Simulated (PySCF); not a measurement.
Isomers of C4H14N2Si, one GFN2-xTB conformer each. Single-point energies are computed at PBE0/pcSseg-1 (PySCF, gas phase, no added dispersion term), electronic only.

| SMILES | GFN2-xTB relative energy (kcal/mol) |
| --- | --- |
| CCCN([SiH3])NC | 27.4 |
| CC(C)(C)NN[SiH3] | 26.2 |
| CN(C)[SiH2]N(C)C | 0.0 |
| CCCN(C)N[SiH3] | 25.8 |
| CC(C)N(C)N[SiH3] | 24.8 |

Conformers: `[CH3:1][CH2:2][CH2:3][N:4]([SiH3:5])[NH:6][CH3:7]` with C1–C2–C3–N4 -173°, C2–C3–N4–Si5 81°, C3–N4–N6–C7 107°; `[CH3:1][C:2]([CH3:3])([CH3:4])[NH:5][NH:6][SiH3:7]` with C2–N5–N6–Si7 114°; `[CH3:1][N:2]([CH3:3])[SiH2:4][N:5]([CH3:6])[CH3:7]` with C1–N2–Si4–N5 161°, N2–Si4–N5–C6 161°; `[CH3:1][CH2:2][CH2:3][N:4]([CH3:5])[NH:6][SiH3:7]` with C1–C2–C3–N4 178°, C2–C3–N4–C5 -171°, C3–N4–N6–Si7 -140°; `[CH3:1][CH:2]([CH3:3])[N:4]([CH3:5])[NH:6][SiH3:7]` with C1–C2–N4–C5 166°, C2–N4–N6–Si7 133°.

**Question.** What does PBE0/pcSseg-1 give for the same structures?

**Answer.** 
```json
{"SMILES": "CN(C)[SiH2]N(C)C", "PBE0/pcSseg-1 E (Eh)": "-559.37175", "PBE0/pcSseg-1 (kcal/mol)": "0.0", "GFN2-xTB (kcal/mol)": "0.0", "point group": "C2"}
{"SMILES": "CC(C)(C)NN[SiH3]", "PBE0/pcSseg-1 E (Eh)": "-559.33114", "PBE0/pcSseg-1 (kcal/mol)": "25.5", "GFN2-xTB (kcal/mol)": "26.2", "point group": "C1"}
{"SMILES": "CC(C)N(C)N[SiH3]", "PBE0/pcSseg-1 E (Eh)": "-559.32727", "PBE0/pcSseg-1 (kcal/mol)": "27.9", "GFN2-xTB (kcal/mol)": "24.8", "point group": "C1"}
{"SMILES": "CCCN(C)N[SiH3]", "PBE0/pcSseg-1 E (Eh)": "-559.32576", "PBE0/pcSseg-1 (kcal/mol)": "28.9", "GFN2-xTB (kcal/mol)": "25.8", "point group": "C1"}
{"SMILES": "CCCN([SiH3])NC", "PBE0/pcSseg-1 E (Eh)": "-559.31832", "PBE0/pcSseg-1 (kcal/mol)": "33.5", "GFN2-xTB (kcal/mol)": "27.4", "point group": "C1"}
```

Both levels put the same isomer lowest; measured from each level's own lowest isomer, the values differ by up to 6.1 kcal/mol (CCCN([SiH3])NC: 27.4 against 33.5). As drawn, the highest has an N–N linkage and an N–H bond, which the lowest lacks. Neighbours under 2.5 kcal/mol apart (CC(C)(C)NN[SiH3] and CC(C)N(C)N[SiH3]; CC(C)N(C)N[SiH3] and CCCN(C)N[SiH3]) can change places with a better method, another conformer or zero-point energy.

**Question.** Which frontier levels, dipoles and rotational constants go with these structures?

**Answer.** 
```csv
SMILES,"HOMO (eV, PBE0/pcSseg-1)",LUMO (eV),dipole (D),"A, B, C (MHz)"
CN(C)[SiH2]N(C)C,-6.21,1.20,0.52,"3875, 1297, 1158"
CC(C)(C)NN[SiH3],-6.00,0.52,0.31,"3936, 1131, 1106"
CC(C)N(C)N[SiH3],-6.37,0.73,1.52,"3063, 1390, 1157"
CCCN(C)N[SiH3],-6.57,0.78,1.39,"3085, 1166, 902.6"
CCCN([SiH3])NC,-6.34,0.78,0.63,"2712, 1335, 1046"
```

Run times: 5 timed runs behind this (PBE0/pcSseg-1 NMR shielding; inputs of 21 atoms) took 27 s to 2.2 min of wall time each (median 61 s), on one thread of various Intel Xeon processors (where recorded). Some hosts were shared, so the times are rough.
